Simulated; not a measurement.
Cf LXXIX, configuration [Ar] 3d2. Method: Dirac Kohn-Sham, PBE, spin-unpolarised, spherical densities, finite nucleus; open shells fill j = l - 1/2 first; Fermi nuclear charge, rms radius 5.84 fm (estimated from 0.836 A^(1/3) + 0.57 fm); computed with a radial shooting solver on a logarithmic mesh with Libxc functionals.

Normalised radial functions P(r) = r R(r) (large component), r in bohr:

```
   r/bohr * 3s1/2, o 3p1/2, + 3p3/2 (the largest magnitude, 3.13, reaches the edge; | marks zero, & curves that meet)
 0.000816                             +o   *
 0.001151                             +o     *
 0.001637                             + o     *
 0.002309                             |+ o     *
 0.003283                             |+  o     *
  0.00463                             | +  o     *
 0.006584                             |   +   o *
 0.009287                             |     +*  o
  0.01321                             |*       +    o
  0.01863                      *      |            +  o
  0.02649               *             |               &
  0.03736             *               |          o   +
  0.05312                      *    o |     +
  0.07494           o        +        |          *
   0.1066  o  +                       |                         *
   0.1503     + o                     |                       *
   0.2137                +   o        |         *
   0.3015                          +o | *
   0.4286                             &
   0.6046                             &
```

3s1/2: eigenvalue -12571.7 eV, 2 radial nodes at r = 0.0139, 0.0612 bohr, <r> = 0.127 bohr, 90 % of the charge inside 0.188 bohr. 3p1/2: eigenvalue -12264.6 eV, 1 radial node at r = 0.0506 bohr, <r> = 0.119 bohr, 90 % of the charge inside 0.179 bohr. 3p3/2: eigenvalue -10860.6 eV, 1 radial node at r = 0.0616 bohr, <r> = 0.135 bohr, 90 % of the charge inside 0.202 bohr.

Timing: the run behind this took 0.06 s on one thread (processor not recorded).
